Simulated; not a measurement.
Species: Sr II. Configuration: [Kr] 5s1. Calculated with a radial shooting solver on a logarithmic mesh with Libxc functionals: Dirac Kohn-Sham, revPBE, spin-unpolarised, spherical densities, finite nucleus; Fermi nuclear charge, rms radius 4.224 fm.

Spin-orbit splittings of the eigenvalues, e(l+1/2) - e(l-1/2), with zeta = 2 splitting/(2l+1) and mean radii in bohr:

| shell | occ. | splitting (eV) | zeta (eV) | <r> j=l-1/2 | <r> j=l+1/2 |
|---|---|---|---|---|---|
| 2p | 6 | 68.40 | 45.60 | 0.1475 | 0.1517 |
| 3p | 6 | 10.49 | 6.990 | 0.4913 | 0.5017 |
| 3d | 10 | 1.830 | 0.7320 | 0.4960 | 0.4997 |
| 4p | 6 | 1.163 | 0.7756 | 1.538 | 1.571 |
| 4d | 0 | 0.06648 | 0.02659 | 2.783 | 2.808 |
| 5p | 0 | 0.1024 | 0.06825 | 4.898 | 4.976 |

Time and hardware: the run behind this took 0.13 s on one thread (processor not recorded).
